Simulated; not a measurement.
Results of a calculation; reference values are marked as such.
Sm8+, configuration [Kr] 4d10 4f1 5s2 5p5 (not the ground configuration).

Level of theory: scalar-relativistic Kohn-Sham, LDA (Slater exchange, Perdew-Wang correlation), spin-polarised, spherical densities, finite nucleus; open shells are filled with parallel spins first (spin-orbit coupling, left out, can overturn this in heavy ions); Fermi nuclear charge, rms radius 5.0819 fm (a radial shooting solver on a logarithmic mesh with Libxc functionals).

Energy parts (eV):
part                      energy
total                 -283057.71
kinetic                302520.47
electron-nucleus      -681262.25
Hartree                101730.37
exchange-correlation    -6046.30

Orbitals (lengths in bohr, moments of r in powers of bohr; r(max) is where P^2 peaks):
orbital  occ.  eigenvalue (eV)   r(max)
1s up       1        -46775.18  0.01451
1s down     1        -46775.06  0.01451
2s up       1        -7772.642  0.08224
2s down     1        -7772.551  0.08224
2p up       3        -6953.206  0.06638
2p down     3        -6953.093  0.06638
3s up       1        -1826.780   0.2340
3s down     1        -1826.168   0.2340
3p up       3        -1570.555   0.2293
3p down     3        -1569.939   0.2293
3d up       5        -1222.296   0.1878
3d down     5        -1221.795   0.1878
4s up       1        -481.3211   0.5362
4s down     1        -480.0308   0.5362
4p up       3        -395.5439   0.5580
4p down     3        -394.2592   0.5580
4d up       5        -274.8546   0.5771
4d down     5        -273.5601   0.5771
4f up       1        -142.3973   0.5596
4f down     0        -141.0370   0.5597
5s up       1        -159.5544    1.160
5s down     1        -158.1305    1.160
5p up       3        -133.1518    1.262
5p down     2        -131.8091    1.263

The highest occupied level is 5p down at -131.81 eV. The configuration is held as typed, so some empty levels lie below it. The density falls to 0.001 e/bohr^3 at r = 2.73 bohr. Spin moment in Bohr magnetons: 2.

Cost: the run behind this took 0.28 s on one thread (processor not recorded).
